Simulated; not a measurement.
Species: Sn II. Configuration: [Kr] 4d10 5s2 5p1.

Method: scalar-relativistic Kohn-Sham, exchange-only PBE, spin-polarised, spherical densities, point nucleus; open shells are filled with parallel spins first (spin-orbit coupling, left out, can overturn this in heavy ions); computed with a radial shooting solver on a logarithmic mesh with Libxc functionals.

Energy parts (Ry):
part                    energy
total             -12348.68676
kinetic            12898.18658
electron-nucleus  -29842.91309
Hartree             4919.86345
exchange            -323.82371

Orbitals (lengths in bohr, moments of r in powers of bohr; r(max) is where P^2 peaks):
orbital	occ.	eigenvalue (Ry)	r(max)	<r>
1s up	1	-2133.114	0.01877	0.02905
1s down	1	-2133.113	0.01877	0.02905
2s up	1	-322.4457	0.1061	0.1255
2s down	1	-322.4455	0.1061	0.1255
2p up	3	-289.5167	0.08494	0.1096
2p down	3	-289.5159	0.08494	0.1096
3s up	1	-62.60735	0.3076	0.3394
3s down	1	-62.60629	0.3076	0.3394
3p up	3	-51.84926	0.3010	0.3378
3p down	3	-51.84804	0.3010	0.3378
3d up	5	-35.28789	0.2510	0.3146
3d down	5	-35.28687	0.2510	0.3146
4s up	1	-10.33484	0.7455	0.8186
4s down	1	-10.33245	0.7455	0.8185
4p up	3	-7.08489	0.7882	0.8862
4p down	3	-7.08199	0.7883	0.8858
4d up	5	-2.39698	0.8868	1.101
4d down	5	-2.38776	0.8864	1.096
5s up	1	-1.27414	1.998	2.332
5s down	1	-1.20886	1.977	2.319
5p up	1	-0.73259	2.456	2.961
5p down	0	-0.66226	2.440	2.985
6s up	0	-0.32301	5.512	6.002

The highest occupied level is 5p up at -9.967 eV. Spin moment in Bohr magnetons: 1.

Run time: the calculation behind this took 0.27 s on one thread (processor not recorded).
